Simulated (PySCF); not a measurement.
Al(F)(Cl)2(OH2) (AlCl2FH2O), SMILES O.[F][Al]([Cl])[Cl] (of its parts, which are bonded in the computed structure), neutral, multiplicity 1.

Coordinates come from a B3LYP-D3(BJ)/def2-SVP optimisation. The structure was generated by enumeration; whether it is a known compound was not checked.

The numbers are results of PBE/def2-TZVP in PySCF, not measurements.

Gas-phase values at a fixed geometry.

Q: Estimate the frontier levels, gap, dipole moment and polarisability. (Estimate from the structure and the level; the computed values follow.)

A: 
The highest occupied level comes out as -7.42 eV, the lowest empty level is -1.76 eV and the orbital gap is 5.67 eV. The dipole moment comes out as 4.95 D, the quadrupole, principal values (traceless, Buckingham form, about the centre of nuclear charge) comes out as -9.67, -6.94, 16.60 D·Å and the mean static polarisability comes out as 52.7 bohr³ (7.81 Å³). The polarisability, principal values comes out as 45.3, 51.9, 61.0 bohr³.
